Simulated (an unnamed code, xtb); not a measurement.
# Ranking isomers of C4H8BN

12 gas-phase structures of C4H8BN, from a drawn sample of its isomers (lower ones may exist). Each was relaxed with GFN2-xTB:

A. `B/C=C\C=C\N`, a singlet
B. `B/C=C\C(=C)N`, a singlet
C. `B/C=C/C=C\N`, a singlet
D. `B/C(N)=C/C=C`, a singlet
E. `B/C(C=C)=C/N`, a singlet
F. `BC(=C)C(=C)N`, a singlet
G. `B/C(C=C)=C\N`, a singlet
H. `B/C=C(/N)C=C`, a singlet
I. `B/C(N)=C\C=C`, a singlet
J. `B/C=C/C=C/N`, a singlet
K. `B/C=C(\N)C=C`, a singlet
L. `B/C=C/C(=C)N`, a singlet

Which do you expect lowest at r2SCAN-D4/def2-SVP, and how would the others follow?

Calculated order at r2SCAN-D4/def2-SVP: K (0.0), J (0.3), H (0.4), C (1.6), E (2.2), A (2.6), G (3.2), L (6.9), D (6.9), I (8.5), F (14.0), B (15.2) kcal/mol. Less than 1 kcal/mol parts K and J; J and H; C and E; E and A; A and G; L and D, so the order within those pairs means little.

Energies above the lowest of each column, in kcal/mol; the last columns are at PBE0-D3(BJ)/def2-SVP geometries and were run for some of them only (a dash: not run or not comparable):

```csv
structure,GFN2-xTB,HF/STO-3G,r2SCAN-D4/def2-SVP,PBE0-D3(BJ)/def2-SVP,CCSD(T)/def2-SVP + ΔMP2/def2-TZVPP
K,0.4,0.0,0.0,0.0,0.0
J,0.0,0.5,0.3,0.6,3.2
H,1.1,0.8,0.4,0.5,0.4
C,1.2,2.2,1.6,1.8,4.2
E,3.0,1.4,2.2,1.0,0.8
A,1.6,2.8,2.6,2.8,5.4
G,2.5,1.7,3.2,–,–
L,4.6,4.0,6.9,–,–
D,4.0,5.7,6.9,–,–
I,4.0,6.8,8.5,–,–
F,9.1,6.9,14.0,–,–
B,6.7,12.9,15.2,–,–
```

CCSD(T)/def2-SVP + ΔMP2/def2-TZVPP puts K lowest of those it was run on, with E and H within 1 kcal/mol; GFN2-xTB picks J. CCSD(T)/def2-SVP + ΔMP2/def2-TZVPP orders those it was run on as K (0.0), H (0.4), E (0.8), J (3.2), C (4.2), A (5.4) kcal/mol. Less than 1 kcal/mol parts K and H; H and E, so the order within those pairs means little. Flexible structures stand in one conformer each, not always the lowest. Frequencies (GFN2-xTB) were run for A, C, E, H, J, K alone. ΔMP2 is the change of the MP2 energy from the smaller to the larger basis.

Over these structures GFN2-xTB departs from r2SCAN-D4/def2-SVP by 2.2 kcal/mol on average once a common shift is removed. The r2SCAN-D4/def2-SVP energy: about 1.2 s on a shared host (unnamed code).

Hardware for the timed runs behind this: 2 threads of Intel Xeon 6975P-C (Granite Rapids). The machines were shared, and the unnamed code was a development build.
